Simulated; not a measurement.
# Nudged elastic band run: CH₉FO₂Si

Input file:

```yaml
crystal:
  periodic: [false, false, false]
  atoms:
    - { symbol: Si, position_ang: [-0.346861, 0.459126, 0.132821] }
    - { symbol: H, position_ang: [0.917635, -0.329065, -0.027264] }
    - { symbol: O, position_ang: [-0.984024, 0.709855, -1.387777] }
    - { symbol: C, position_ang: [-0.256355, 1.46877, -2.322987] }
    - { symbol: H, position_ang: [-0.068319, 1.76986, 0.773798] }
    - { symbol: H, position_ang: [-1.394718, -0.341079, 0.810528] }
    - { symbol: H, position_ang: [0.623204, -1.011221, 2.496666] }
    - { symbol: F, position_ang: [0.563611, -0.060458, 2.607045] }
    - { symbol: H, position_ang: [0.916595, -2.405716, 1.003094] }
    - { symbol: O, position_ang: [0.579715, -2.534916, 1.902014] }
    - { symbol: H, position_ang: [-0.034234, 2.479217, -1.947658] }
    - { symbol: H, position_ang: [-0.856908, 1.566658, -3.232699] }
    - { symbol: H, position_ang: [0.695603, 0.984605, -2.589706] }
    - { symbol: H, position_ang: [-0.354944, -2.755537, 1.782027] }
basis:
  gaussian: { orbitals: "6-31G*" }
hamiltonian:
  xc: pbe0
  dispersion: d4
neb:
  order_check: false
  images: 5
  f_tol: 0.03
  max_iterations: 60
  initial_path: linear
  final_atoms:
    - { symbol: Si, position_ang: [-1.22486571, 1.2296138, 0.7939754] }
    - { symbol: H, position_ang: [-0.5109385, -2.93774945, -0.65233326] }
    - { symbol: O, position_ang: [-0.96819218, 0.64679886, -0.70708629] }
    - { symbol: C, position_ang: [0.25778679, 0.79841485, -1.41375133] }
    - { symbol: H, position_ang: [-0.67905698, 2.60509975, 0.9349457] }
    - { symbol: H, position_ang: [-2.67438477, 1.12195096, 1.05873896] }
    - { symbol: H, position_ang: [1.06029339, -0.73676882, 1.39477484] }
    - { symbol: F, position_ang: [-0.46785791, 0.33223873, 1.91854386] }
    - { symbol: H, position_ang: [-0.03500451, -2.41882434, -0.4105438] }
    - { symbol: O, position_ang: [1.7732456, -1.10444078, 0.85182318] }
    - { symbol: H, position_ang: [0.64767075, 1.82034693, -1.31241696] }
    - { symbol: H, position_ang: [0.05641517, 0.60395983, -2.46998276] }
    - { symbol: H, position_ang: [1.00102902, 0.08710289, -1.04083908] }
    - { symbol: H, position_ang: [1.76385985, -2.04764421, 1.05405354] }
```

Command:

```bash
$ dft run input.yaml --threads 2 --pin off --max-ram 3072MiB --backend cpu --events-out ev --progress --plain --runs-dir out
```

Output, in part (warnings, iteration lines, the closing report on the highest movable image, with atoms numbered from 0):

```
NEB end point (image 0): max|allowed force component| = 2.168e-2 eV/Å (the criterion of neb.relax_end_points is 1.000e-2)
NEB end point (image 6): max|allowed force component| = 2.657e-2 eV/Å (the criterion of neb.relax_end_points is 1.000e-2)
NEB iter   1: max|band force component| = 2.133e1 eV/Å  barrier→ = 7.2701 eV  barrier← = 8.4272 eV  Δτ_max = 0.2000 Å  (180 SCF iters)
NEB iter   2: max|band force component| = 4.472e0 eV/Å  barrier→ = 3.2734 eV  barrier← = 4.4306 eV  Δτ_max = 0.2000 Å  (148 SCF iters)
NEB iter   3: max|band force component| = 2.817e0 eV/Å  barrier→ = 1.7336 eV  barrier← = 2.8908 eV  Δτ_max = 0.2000 Å  (146 SCF iters)
NEB iter   4: max|band force component| = 2.304e0 eV/Å  barrier→ = 0.8772 eV  barrier← = 2.0344 eV  Δτ_max = 0.2000 Å  (137 SCF iters)
NEB iter   5: max|band force component| = 9.389e-1 eV/Å  barrier→ = 0.5615 eV  barrier← = 1.7186 eV  Δτ_max = 0.1952 Å  (138 SCF iters)
NEB iter   6: max|band force component| = 5.963e-1 eV/Å  barrier→ = 0.4922 eV  barrier← = 1.6493 eV  Δτ_max = 0.1985 Å  (138 SCF iters)
NEB iter   7: max|band force component| = 1.361e0 eV/Å  barrier→ = 0.4124 eV  barrier← = 1.5696 eV  Δτ_max = 0.0995 Å  (136 SCF iters)
NEB iter   8: max|band force component| = 6.620e-1 eV/Å  barrier→ = 0.2931 eV  barrier← = 1.4502 eV  Δτ_max = 0.2000 Å  (138 SCF iters)
NEB iter   9: max|band force component| = 1.907e0 eV/Å  barrier→ = 0.4403 eV  barrier← = 1.5975 eV  Δτ_max = 0.0998 Å  (138 SCF iters)
NEB iter  10: max|band force component| = 7.069e-1 eV/Å  barrier→ = 0.1757 eV  barrier← = 1.3329 eV  Δτ_max = 0.1977 Å  (138 SCF iters)
NEB iter  11: max|band force component| = 5.946e-1 eV/Å  barrier→ = 0.0996 eV  barrier← = 1.2567 eV  Δτ_max = 0.1975 Å  (137 SCF iters)
NEB iter  12: max|band force component| = 3.816e-1 eV/Å  barrier→ = 0.0789 eV  barrier← = 1.2360 eV  CI = image 2  Δτ_max = 0.1990 Å  (137 SCF iters)
NEB iter  13: max|band force component| = 3.818e-1 eV/Å  barrier→ = 0.0883 eV  barrier← = 1.2455 eV  CI = image 2  Δτ_max = 0.1979 Å  (138 SCF iters)
NEB iter  14: max|band force component| = 4.733e-1 eV/Å  barrier→ = 0.1208 eV  barrier← = 1.2779 eV  CI = image 2  Δτ_max = 0.1977 Å  (136 SCF iters)
NEB iter  15: max|band force component| = 7.069e-1 eV/Å  barrier→ = 0.2131 eV  barrier← = 1.3703 eV  CI = image 2  Δτ_max = 0.2000 Å  (137 SCF iters)
NEB iter  16: max|band force component| = 1.618e0 eV/Å  barrier→ = 0.5793 eV  barrier← = 1.7365 eV  CI = image 2  Δτ_max = 0.1017 Å  (137 SCF iters)
NEB iter  17: max|band force component| = 1.509e0 eV/Å  barrier→ = 0.6088 eV  barrier← = 1.7660 eV  CI = image 2  Δτ_max = 0.2000 Å  (128 SCF iters)
NEB iter  18: max|band force component| = 7.274e-1 eV/Å  barrier→ = 0.7458 eV  barrier← = 1.9030 eV  CI = image 2  Δτ_max = 0.2000 Å  (135 SCF iters)
NEB iter  19: max|band force component| = 5.132e-1 eV/Å  barrier→ = 0.7976 eV  barrier← = 1.9547 eV  CI = image 2  Δτ_max = 0.2000 Å  (138 SCF iters)
NEB iter  20: max|band force component| = 4.755e-1 eV/Å  barrier→ = 0.9076 eV  barrier← = 2.0648 eV  CI = image 2  Δτ_max = 0.0982 Å  (132 SCF iters)
NEB iter  21: max|band force component| = 3.963e-1 eV/Å  barrier→ = 0.8975 eV  barrier← = 2.0546 eV  CI = image 2  Δτ_max = 0.0764 Å  (122 SCF iters)
NEB iter  22: max|band force component| = 2.977e-1 eV/Å  barrier→ = 0.8827 eV  barrier← = 2.0398 eV  CI = image 2  Δτ_max = 0.0825 Å  (121 SCF iters)
NEB iter  23: max|band force component| = 2.372e-1 eV/Å  barrier→ = 0.8745 eV  barrier← = 2.0317 eV  CI = image 2  Δτ_max = 0.0453 Å  (121 SCF iters)
NEB iter  24: max|band force component| = 1.642e-1 eV/Å  barrier→ = 0.8698 eV  barrier← = 2.0270 eV  CI = image 2  Δτ_max = 0.0452 Å  (128 SCF iters)
NEB iter  25: max|band force component| = 1.316e-1 eV/Å  barrier→ = 0.8670 eV  barrier← = 2.0241 eV  CI = image 2  Δτ_max = 0.0407 Å  (120 SCF iters)
NEB iter  26: max|band force component| = 7.563e-2 eV/Å  barrier→ = 0.8652 eV  barrier← = 2.0224 eV  CI = image 2  Δτ_max = 0.0476 Å  (126 SCF iters)
NEB iter  27: max|band force component| = 4.202e-2 eV/Å  barrier→ = 0.8645 eV  barrier← = 2.0217 eV  CI = image 2  Δτ_max = 0.0315 Å  (125 SCF iters)
NEB iter  28: max|band force component| = 3.134e-2 eV/Å  barrier→ = 0.8644 eV  barrier← = 2.0215 eV  CI = image 2  Δτ_max = 0.0379 Å  (127 SCF iters)
NEB iter  29: max|band force component| = 4.139e-2 eV/Å  barrier→ = 0.8642 eV  barrier← = 2.0213 eV  CI = image 2  Δτ_max = 0.0189 Å  (122 SCF iters)
NEB iter  30: max|band force component| = 2.545e-2 eV/Å  barrier→ = 0.8641 eV  barrier← = 2.0213 eV  CI = image 2  Δτ_max = 0.0000 Å  (244 SCF iters)
Total energy: -15859.32954671 eV, -582.8196110018 hartree
Atom 0 at    -0.769134     0.447520     0.575168 Å, force    -0.006885     0.007277    -0.027298 eV/Å
Atom 1 at     0.253063    -0.661554    -0.136239 Å, force    -0.002885     0.003341     0.002890 eV/Å
Atom 2 at    -1.195707     0.818131    -1.028767 Å, force     0.021283    -0.004953     0.018679 eV/Å
Atom 3 at    -0.187736     1.226701    -1.905109 Å, force    -0.010941    -0.004537     0.000425 eV/Å
Atom 4 at     0.006656     1.669768     0.933363 Å, force    -0.000660    -0.001533     0.001618 eV/Å
Atom 5 at    -2.168748     0.187673     0.988631 Å, force     0.000304     0.001781     0.000737 eV/Å
Atom 6 at     0.764196    -1.325592     1.946081 Å, force    -0.010459     0.012143     0.010504 eV/Å
Atom 7 at    -0.233933    -0.370833     2.097485 Å, force     0.003279    -0.009193     0.003528 eV/Å
Atom 8 at     0.865015    -1.322299     0.408812 Å, force    -0.002280     0.007822    -0.006321 eV/Å
Atom 9 at     1.366202    -1.889875     1.300153 Å, force     0.009017    -0.014634    -0.002793 eV/Å
Atom 10 at     0.368381     2.098334    -1.521859 Å, force    -0.000135    -0.000426    -0.000675 eV/Å
Atom 11 at    -0.635886     1.501035    -2.866095 Å, force     0.000439     0.000499    -0.000446 eV/Å
Atom 12 at     0.544167     0.419935    -2.089033 Å, force    -0.000979     0.001084     0.000557 eV/Å
Atom 13 at     1.023464    -2.798846     1.297311 Å, force     0.000903     0.001331    -0.001405 eV/Å
Dipole moment:     0.482270    -0.768748     0.104328 e Å
```

The forces met the threshold. Neighbouring images differ by up to 1.7 eV, so the band resolves the path poorly. Another band between the same ends (5 images) ends at a top of the same energy, where a vibrational analysis finds 1 clearly imaginary mode. The orbitals stay closed-shell, which can raise the energy where a bond breaks towards radicals; this wasn't checked here.

Final band (atoms are numbered from 1 in the order of the input):

```tsv
image	path coordinate (Å)	energy (kcal/mol)	Si1–H2 (Å)	H7–F8 (Å)	H9–O10 (Å)
0	0.00	0.0	1.50	0.96	0.97
1	1.84	0.5	1.50	0.96	0.97
2	3.68	19.9	1.67	1.39	1.17
3	5.26	-18.8	2.84	1.85	2.09
4	6.84	-24.5	3.95	1.97	2.34
5	8.42	-25.4	4.49	1.93	2.36
6	10.00	-26.7	4.47	1.94	2.57
```

Run time: 5.7 min on 2 threads of Arm Neoverse V2, on a shared host, peak memory 0.21 GiB.
